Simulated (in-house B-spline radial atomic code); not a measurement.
Ionisation energies along the 73-electron series, configuration 1s2 2s2 2p6 3s2 3p6 3d10 4s2 4p6 4d10 4f14 5s2 5p6 5d3/2(4) 5d5/2(1), as differences of self-consistent energies. Dirac energy differences include first-order Breit, QED and recoil terms. NIST's values go from ground level to ground level; the uncertainty of those that are theory runs from under 0.1 % in few-electron ions to several per cent in heavy many-electron ones. Computed with a B-spline radial code for spherical atoms: Dirac-Hartree-Fock, jj configuration that fills j = l - 1/2 first, finite nuclei.

A number in brackets counts the electrons of a j subshell.

| ion | configuration after | ionisation energy (eV) | IE/(q+1)² (eV) | -ε less Coulomb ΔSCF (eV) | Breit and QED recoil part (eV) | tabulated value (eV) | tabulated kind | computed minus tabulated (eV) |
| --- | --- | --- | --- | --- | --- | --- | --- | --- |
| Tl8+ | [Xe] 4f14 5d3/2(4) | 134.2 | 1.6569 | 0.73115 | 0.013199 | 135 | tabulated theory | -0.8 |
| Pb9+ | [Xe] 4f14 5d3/2(4) | 157.4 | 1.574 | 0.72617 | 0.0075796 | 158 | tabulated theory | -0.6 |
| Bi10+ | [Xe] 4f14 5d3/2(4) | ? | ? | ? | ? | ? | tabulated theory | ? |
| Po11+ | [Xe] 4f14 5d3/2(4) | 207.6 | 1.4419 | 0.72052 | -0.0068371 | 209 | tabulated theory | -1.4 |
| At12+ | [Xe] 4f14 5d3/2(4) | ? | ? | ? | ? | ? | tabulated theory | ? |
| Rn13+ | [Xe] 4f14 5d3/2(4) | 262.8 | 1.341 | 0.71857 | -0.025558 | 264 | tabulated theory | -1.2 |
| Fr14+ | [Xe] 4f14 5d3/2(4) | 292.3 | 1.299 | 0.71851 | -0.036579 | 293 | tabulated theory | -0.7 |
| Ra15+ | [Xe] 4f14 5d3/2(4) | 322.9 | 1.2614 | 0.71889 | -0.048739 | 324 | tabulated theory | -1.1 |
| Ac16+ | [Xe] 4f14 5d3/2(4) | ? | ? | ? | ? | ? | tabulated theory | ? |
| Th17+ | [Xe] 4f14 5d3/2(4) | 387.8 | 1.1968 | 0.72068 | -0.07657 | 389 | tabulated theory | -1.2 |

Fill in the row of Bi10+.

ionisation energy (eV): 181.9; IE/(q+1)² (eV): 1.5032; -ε less Coulomb ΔSCF (eV): 0.72276; Breit and QED recoil part (eV): 0.00090309; tabulated value (eV): 183; computed minus tabulated (eV): -1.1.

Fill in the row of At12+.

ionisation energy (eV): 234.6; IE/(q+1)² (eV): 1.3883; -ε less Coulomb ΔSCF (eV): 0.71919; Breit and QED recoil part (eV): -0.015649; tabulated value (eV): 236; computed minus tabulated (eV): -1.4.

Fill in the row of Ac16+.

ionisation energy (eV): 354.8; IE/(q+1)² (eV): 1.2275; -ε less Coulomb ΔSCF (eV): 0.71964; Breit and QED recoil part (eV): -0.062054; tabulated value (eV): 355; computed minus tabulated (eV): -0.2.

Cost: 20 timed runs behind this needed 0.79 to 1.6 s of wall time each (median 1.2 s), on one thread (processor not recorded).
